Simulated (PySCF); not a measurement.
C₃H₂F₂O₂, SMILES C=C1OC(F)(F)O1.

Coordinates come from a TPSSh-D3(BJ)/def2-SVP optimisation. The structure was generated by enumeration, and PubChem lists no compound with its InChIKey, so it may never have been made.

Calculation: TDDFT-PBE0/def2-SVPD in PySCF.

Vertical excitations. Gas-phase values at a fixed geometry. State labels are in the subgroup C2v.

Computed UV-visible absorptions:
| state | symmetry | energy (eV) | λ (nm) | f | main pairs |
|---|---|---|---|---|---|
| S1 | B2 | 7.15 | 173 | 0.022 | HOMO→LUMO+1 96 % |
| S2 | A2 | 7.50 | 165 | 0.000 | HOMO→LUMO+3 95 % |
| S3 | A1 | 7.66 | 162 | 0.472 | HOMO→LUMO 95 % |
| S4 | B2 | 7.94 | 156 | 0.009 | HOMO→LUMO+2 94 % |
| S5 | A2 | 8.68 | 143 | 0.000 | HOMO→LUMO+4 93 % |
| S6 | B2 | 8.92 | 139 | 0.000 | HOMO→LUMO+6 80 %, HOMO→LUMO+7 17 % |
| S7 | A1 | 9.10 | 136 | 0.018 | HOMO→LUMO+5 97 % |
| S8 | B2 | 9.19 | 135 | 0.046 | HOMO→LUMO+7 78 %, HOMO→LUMO+6 17 % |
| S9 | B1 | 9.41 | 132 | 0.021 | HOMO−1→LUMO 97 % |
| S10 | A2 | 9.78 | 127 | 0.000 | HOMO→LUMO+8 92 % |
| T1 | A1 | 4.67 | 265 | 0 | HOMO→LUMO 96 % |
| T2 | B2 | 6.94 | 179 | 0 | HOMO→LUMO+1 93 % |
| T3 | A2 | 7.12 | 174 | 0 | HOMO→LUMO+3 93 % |
| T4 | B2 | 7.82 | 159 | 0 | HOMO→LUMO+2 88 % |
Triplets are in the Tamm–Dancoff approximation, which puts them higher than full response would, so one can lie above its singlet here.
